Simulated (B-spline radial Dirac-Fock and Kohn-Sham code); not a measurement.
# Elastic scattering of 5.59 keV electrons by the Po atom

These are calculated numbers from a radial finite-basis atomic code; the model is relativistic (Dirac) partial waves in the static field of the Dirac-Fock atom with Furness-McCarthy exchange, without polarisation or absorption potentials.

The run's input, task.json:

```json
{"items": [{
  "Z": 84,
  "q": 0,
  "cfg": [[1, 0, 2], [2, 0, 2], [2, 1, 6], [3, 0, 2], [3, 1, 6], [3, 2, 10], [4, 0, 2], [4, 1, 6], [4, 2, 10], [4, 3, 14], [5, 0, 2], [5, 1, 6], [5, 2, 10], [6, 0, 2], [6, 1, 4]],
  "A": 209,
  "rrms": 5.5628,
  "do": "elastic",
  "energies": [[5590.0, 0]],
  "theta": [0, 0.5, 1, 2, 4, 8, 12, 16, 24, 32, 45, 60, 75, 90, 105, 120, 135, 150, 165, 180]
}]}
```

Launch: `python xray2_run.py task.json out`

| θ (°) | dσ/dΩ (a₀²/sr) | Sherman function |
| --- | --- | --- |
| 0 | 326 | 0.000 |
| 0.5 | 314 | 0.000 |
| 1 | 282 | 0.000 |
| 2 | 191 | 0.000 |
| 4 | 65.3 | 0.000 |
| 8 | 10.8 | -0.001 |
| 12 | 3.25 | -0.002 |
| 16 | 1.45 | -0.002 |
| 24 | 0.456 | 0.009 |
| 32 | 0.205 | 0.024 |
| 45 | 0.0826 | -0.015 |
| 60 | 0.0436 | -0.088 |
| 75 | 0.0300 | 0.017 |
| 90 | 0.0197 | 0.201 |
| 105 | 0.0113 | 0.225 |
| 120 | 0.0103 | -0.175 |
| 135 | 0.0209 | -0.258 |
| 150 | 0.0405 | -0.152 |
| 165 | 0.0595 | -0.066 |
| 180 | 0.0674 | 0.000 |

The total elastic cross section is 4.87 a₀², the first transport cross section 0.389 a₀² and the second, weighted with (3/2) sin²θ, 0.503 a₀². The mean deflection is ⟨1 − cos θ⟩ = 0.0800, and 2.7 % of the collisions scatter beyond 90°.

On this grid of angles the cross section has a minimum near 120°.
